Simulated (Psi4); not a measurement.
Here is a job for Psi4.
```
memory 2 GB

molecule mol {
1 2
Si    1.469501    0.675243   -0.004315
C     0.249959   -0.773362   -0.140745
Si   -1.582865   -0.324499    0.068147
H     2.839701    0.182994   -0.185178
H     1.181014    1.668952   -1.040543
H     1.358676    1.297376    1.316715
H     0.513805   -1.524899    0.604684
H     0.384534   -1.254531   -1.110514
H    -1.982528    0.632796   -0.965442
H    -1.804865    0.261220    1.391816
H    -2.402995   -1.534148   -0.060719
}

set {
  basis 6-31g**
  reference uks
}

energy('tpss')
print_variables()
```

Q: What does this run give for the number of basis functions, <S^2>, nuclear repulsion energy, total energy?

A: 
```
Property                          Value
-------------------------  ------------
number of basis functions            93
<S^2>                             0.756
nuclear repulsion energy    150.4499 Eh
total energy               -621.5493 Eh
```

These values belong to the state on which the SCF converged, which isn't shown to be the lowest.
